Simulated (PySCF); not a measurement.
## Calibrating a computed adiabatic ionisation energy

Computed at ωB97X-D3(BJ)/ma-def2-TZVP // PBE0-D3(BJ)/ma-def2-SVP with PySCF (density fitting, grid level 2). The prefix ma- adds one diffuse s and one diffuse p function on all atoms but H. Zero-point energies come from unscaled GFN2-xTB harmonic frequencies. These were taken at the GFN2-xTB minima.

| molecule | computed / eV | measured / eV |
| --- | --- | --- |
| catechol, `Oc1ccccc1O` (C6H6O2) | 7.86 | 8.15 |
| `C#CC=C(CC)CC` (C8H12) | 8.23 | 8.54 |
| `C[C](C)C#N` (C4H6N•, doublet) | 8.44 | 8.20 |
| phenoxy radical, `[O]c1ccccc1` (C6H5O•, doublet) | 8.61 | 8.56 |
| `[SiH3][SiH2][SiH2][SiH3]` (H10Si4) | 8.83 | 8.90 |
| 1,4-difluorobenzene, `Fc1ccc(F)cc1` (C6H4F2) | 8.95 | 9.16 |
| 2-heptyne, `CC#CCCCC` (C7H12) | 9.02 | ? |
| triethylborane, `CCB(CC)CC` (C6H15B) | 9.13 | 9.60 |

Fit a straight line to the complete rows and predict the measured value of 2-heptyne, `CC#CCCCC` (C7H12).

measured = -0.365 + 1.06·computed (7 points, rms 0.22 eV, correlation 0.889). At 9.02 this gives 9.20 eV; the measured value is 9.25 eV, so the fit is off by 0.05.

Measured values: NIST Chemistry WebBook, evaluated or the median of agreeing entries.

triethylborane: the gap is larger than usual, and may come from another state, site, conformer or species, from an onset or band maximum that doesn't mark the energy named, from the functional or basis, or from an outlying measurement.

(2-heptyne) Structures, frequencies and single points took 10 min of wall time on 1 thread of Intel Xeon 6975P-C (shared host), launched as `OMP_NUM_THREADS=1 python redox_run.py task.json out`.
